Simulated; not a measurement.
Pu38+, 56 electrons, occupied as [Kr] 4d10 4f10. Method: Dirac Kohn-Sham, relativistic LDA (MacDonald-Vosko exchange, VWN5 correlation), spin-unpolarised, spherical densities, finite nucleus; open shells fill j = l - 1/2 first; Fermi nuclear charge, rms radius 5.8948 fm; computed with a radial shooting solver on a logarithmic mesh with Libxc functionals.

Unscreened Slater integrals over Kohn-Sham orbitals (eV). Large and small components are both included. Empty in this configuration: 5s1/2.

| integral | value |
|---|---|
| F0(4f7/2,4f7/2) | 78.386 |
| F2(4f7/2,4f7/2) | 41.494 |
| F4(4f7/2,4f7/2) | 27.067 |
| F6(4f7/2,4f7/2) | 19.800 |
| F0(4f7/2,4f5/2) | 78.900 |
| F2(4f7/2,4f5/2) | 41.686 |
| F4(4f7/2,4f5/2) | 27.175 |
| G2(4f7/2,4f5/2) | 41.237 |
| G4(4f7/2,4f5/2) | 26.894 |
| G6(4f7/2,4f5/2) | 19.671 |
| F0(4f7/2,4d5/2) | 75.059 |
| F2(4f7/2,4d5/2) | 37.383 |
| F4(4f7/2,4d5/2) | 24.256 |
| G1(4f7/2,4d5/2) | 38.910 |
| G3(4f7/2,4d5/2) | 26.612 |
| G5(4f7/2,4d5/2) | 19.479 |
| F0(4f7/2,4d3/2) | 76.216 |
| F2(4f7/2,4d3/2) | 38.159 |
| G3(4f7/2,4d3/2) | 27.418 |
| G5(4f7/2,4d3/2) | 20.003 |
| F0(4f7/2,5s1/2) | 52.125 |
| G3(4f7/2,5s1/2) | 5.8436 |
| F0(4f5/2,4f5/2) | 79.429 |
| F2(4f5/2,4f5/2) | 41.898 |
| F4(4f5/2,4f5/2) | 27.297 |
| F0(4f5/2,4d5/2) | 75.497 |
| F2(4f5/2,4d5/2) | 37.384 |
| F4(4f5/2,4d5/2) | 24.186 |
| G1(4f5/2,4d5/2) | 38.474 |
| G3(4f5/2,4d5/2) | 26.329 |
| G5(4f5/2,4d5/2) | 19.274 |
| F0(4f5/2,4d3/2) | 76.680 |
| F2(4f5/2,4d3/2) | 38.189 |
| G1(4f5/2,4d3/2) | 40.438 |
| G3(4f5/2,4d3/2) | 27.464 |
| F0(4f5/2,5s1/2) | 52.271 |
| G3(4f5/2,5s1/2) | 5.7365 |
| F0(4d5/2,4d5/2) | 73.302 |
| F2(4d5/2,4d5/2) | 37.341 |
| F4(4d5/2,4d5/2) | 25.325 |
| F0(4d5/2,4d3/2) | 74.324 |
| F2(4d5/2,4d3/2) | 37.736 |
| G2(4d5/2,4d3/2) | 37.430 |
| G4(4d5/2,4d3/2) | 25.396 |
| F0(4d5/2,5s1/2) | 51.542 |
| G2(4d5/2,5s1/2) | 6.3554 |
| F0(4d3/2,4d3/2) | 75.410 |
| F2(4d3/2,4d3/2) | 38.239 |
| F0(4d3/2,5s1/2) | 51.866 |
| G2(4d3/2,5s1/2) | 6.0324 |
| F0(5s1/2,5s1/2) | 43.565 |

Run time: the calculation behind this took 0.12 s (wall time) on one thread (processor not recorded).
